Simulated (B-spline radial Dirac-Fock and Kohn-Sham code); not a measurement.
**6s photoionisation of Fm⁴⁺ near threshold**

System: the Fm⁴⁺ ion in the configuration 1s2 2s2 2p6 3s2 3p6 3d10 4s2 4p6 4d10 4f14 5s2 5p6 5d10 5f10 6s2 6p6. The computed 6s threshold is 115.4 eV; without correlation, outer thresholds are uncertain by 1 to 2 eV. With an open shell the threshold is an average over the terms of the final ion.

The computed values come from a radial atomic solver: Dirac-Hartree-Slater photoionisation with all multipoles and Dirac-Fock thresholds. Interchannel coupling and autoionising resonances are not included, so magnitudes near threshold are approximate.

```csv
kinetic energy (eV),σ (Mb),β
1.5,0.109,-0.77
1.9,0.108,-0.78
2.3,0.107,-0.78
2.9,0.106,-0.78
3.7,0.104,-0.79
4.6,0.103,-0.79
5.7,0.100,-0.79
7.2,0.0979,-0.80
9.0,0.0948,-0.80
11.2,0.0910,-0.81
14.0,0.0860,-0.81
17.5,0.0807,-0.81
21.9,0.0765,-0.80
27.4,0.0709,-0.79
34.2,0.0651,-0.76
42.8,0.0591,-0.70
53.5,0.0529,-0.63
66.9,0.0467,-0.53
83.7,0.0409,-0.40
104.7,0.0353,-0.26
130.9,0.0303,-0.09
163.6,0.0259,0.08
204.6,0.0219,0.27
255.8,0.0182,0.46
319.9,0.0149,0.62
400.0,0.0119,0.77
```

The cross section shows no minimum in this range. It is largest at the lowest energy, 0.109 Mb. β ranges from -0.81 (at 14.0 eV) to 0.77.

Run: 14 s of CPU time on 1 thread of Neoverse-N1 (shared host), peak memory 0.48 GiB.
